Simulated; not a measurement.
Species: I3+. Configuration: [Kr] 4d10 5s2 5p2. All-electron calculation, scalar-relativistic Kohn-Sham, LDA (Slater exchange, Perdew-Wang correlation), spin-polarised, spherical densities, finite nucleus; open shells are filled with parallel spins first (spin-orbit coupling, left out, can overturn this in heavy ions); Fermi nuclear charge, rms radius 4.75 fm. Program: a radial shooting solver on a logarithmic mesh with Libxc functionals.

X-ray form factor f0, the Fourier transform of the density (f0(0) = 50):

sin(theta)/lambda (1/angstrom)  f0 (electrons)
0.05                                    49.374
0.1                                     47.645
0.15                                    45.179
0.2                                     42.381
0.25                                    39.558
0.3                                     36.874
0.4                                     32.103
0.5                                     28.103
0.6                                     24.823
0.8                                     20.192
1                                       17.276
1.25                                    14.538
1.5                                     12.086
2                                        8.219

Run time: the calculation behind this needed 0.21 s of wall time on one thread (processor not recorded).
